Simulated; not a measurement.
Question: Neutral moscovium, 115 electrons, occupied as [Rn] 5f14 6d10 7s2 7p3 (a chosen configuration; the ground configuration is not known). Method: Dirac Kohn-Sham, PBE, spin-unpolarised, spherical densities, finite nucleus; open shells fill j = l - 1/2 first; Fermi nuclear charge, rms radius 6.1 fm (estimated from 0.836 A^(1/3) + 0.57 fm); computed with a radial shooting solver on a logarithmic mesh with Libxc functionals.

Spin-orbit splittings of the eigenvalues, e(l+1/2) - e(l-1/2), with zeta = 2 splitting/(2l+1) and mean radii in bohr:

shell  occ.  splitting (eV)  zeta (eV)  <r> j=l-1/2  <r> j=l+1/2
2p        6           12650       8432      0.02928      0.04324
3p        6            3072       2048      0.09357       0.1185
3d       10           505.8      202.3       0.1008       0.1074
4p        6           883.1      588.7       0.2133       0.2583
4d       10               ?          ?       0.2494       0.2611
4f       14           41.01      11.72       0.2401       0.2455
5p        6           257.7      171.8       0.4353       0.5223
5d       10           35.75      14.30       0.5489       0.5740
5f       14           7.935      2.267       0.6502       0.6654
6p        6           57.40      38.27       0.9148        1.137
6d       10           4.883      1.953        1.425        1.531
7p        3           4.796      3.197        2.560        3.847

Estimate the 4d splitting.

Answer: 138.2 eV (zeta = 55.26 eV).

The calculation behind this needed 0.32 s of wall time on one thread (processor not recorded).
